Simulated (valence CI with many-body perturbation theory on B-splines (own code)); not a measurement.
**Fr XXIII: calculated level list**

Computed by relativistic CI+MBPT: five valence electrons over a frozen Dirac-Fock core [Kr] 4d10 4f14, radial functions for each j: 9 s, 9 p, 8 d, 6 f, 3 g, 1 h, with the one-electron correlation potential Σ1 (screened to all orders), the two-electron term Σ2, the three-electron term Σ3, Breit, model QED; selected single and double excitations, second order for the rest, scaled by the run's own slope (own B-spline code, finite nucleus).

No measured levels were compared; by estimate levels hold to about 250 cm⁻¹ or 0.2 % of their energy and the worst to 1 %, as in measured heavy ions of charge 2 to 7; those with d or f electrons hold less well. The list stops below the first excitations out of the core.

Levels 1 to 7 of 7, with energies above the lowest level, (5s^2 5p1/2^2 5p3/2) J=3/2. "Leading %" is the weight of the configuration and term that name the level; weights of strongly mixed levels are sums over their largest components and can fall short, so below about 35 % the name and the second component can differ from the true leading terms, or belong to a minority configuration. In the jj column 3d3/2^4 stands for four electrons in 3d with j = 3/2. Lifetimes count E1, E2, E3, M1 and M2 decay at the calculated energies, and are blank where another channel may lead or the interval is too uncertain; long ones can be off by a factor of two.

```
No.  Configuration  Term    J  E (cm⁻¹)  Leading %                 Leading jj  Lifetime
  1        5s2.5p3   2P°  3/2         0         46  5s^2 5p1/2^2 5p3/2 (99 %)          
  2        5s2.5p3   4S°  3/2    339610         54  5s^2 5p1/2 5p3/2^2 (99 %)   1.32 μs
  3        5s2.5p3   2D°  5/2    363270         99  5s^2 5p1/2 5p3/2^2 (99 %)   5.12 μs
  4        5s2.5p3   2P°  1/2    393260         99  5s^2 5p1/2 5p3/2^2 (99 %)   1.80 μs
  5     5s2.5p2.5d    2D  3/2    704400         37  5s^2 5p1/2^2 5d3/2 (96 %)    155 ps
  6        5s2.5p3   2P°  3/2    737560         52        5s^2 5p3/2^3 (98 %)    629 ns
  7         5s.5p4    4P  5/2    765640         43  5s 5p1/2^2 5p3/2^2 (58 %)   70.6 ps
```

The ionisation energy to 5s2.5p2 3P_0 of the next ion comes out as 599.75 eV (NIST: 620 ± 30 eV (theoretical)). All 7 levels together are meant to be complete up to 803640 cm⁻¹.

Cost: the calculation behind this took 1.7 min of wall time on one thread of Arm Neoverse V2. The host was shared with other jobs.
